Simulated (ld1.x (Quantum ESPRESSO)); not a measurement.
## Configuration tests for fermium (TM)

fermium, norm-conserving Troullier–Martins (Kleinman–Bylander form), made with ld1.x (Quantum ESPRESSO) 7.5 (PBE, scalar-relativistic). Core [Xe] 4f14 5d10, reference 5f12 6s2 6p6 6d0 7s1.75 7p0.25. Waves: 6s (bound): rc 1.85 bohr; 6p (bound): rc 2.10 bohr; 6d (bound, empty): rc 3.85 bohr; 5f (bound): rc 1.50 bohr. Local part: all-electron potential smoothed inside 1.95 bohr (lloc = -1). Core correction: a·sin(br)/r model core inside 0.85 bohr.

Occupied shells without a wave of their own: 7p, 7s. They enter only through the test configuration that unscreens the potential, and ld1.x also counts them in the model core charge.

Energies are relative to the spin-unpolarised reference configuration 5f12 6s2 6p6 6d0 7s1.75 7p0.25; without spin polarisation the order of configurations can differ from experiment.

ld1.x takes every shell without a wave as core, so the model core holds the 7p, 7s electrons as well and exchange and correlation see them twice. This cancels in the reference configuration, but the file is broken for other ones, and its errors say nothing about a proper core correction.

```csv
valence configuration,charge,ΔE all-electron (eV),error AE − PS (meV)
5f12 6s2 6p6 6d0 7s2 7p0,0,-0.812,-19
5f12 6s2 6p6 6d0 7s1 7p0,+1,5.922,-65
5f12 6s2 6p6 6d0 7s0 7p0,+2,18.554,-279
5f12 6s2 6p6 6d1 7s0 7p0,+1,9.321,-51
5f12 6s2 6p5 6d0 7s2 7p0,+1,29.186,-136
5f11 6s2 6p6 6d1 7s2 7p0,0,5.567,-57
5f12 6s2 6p6 6d1 7s1 7p0,0,2.725,+32
```

Run time: the run behind this took 2.6 s on one thread (processor not recorded).
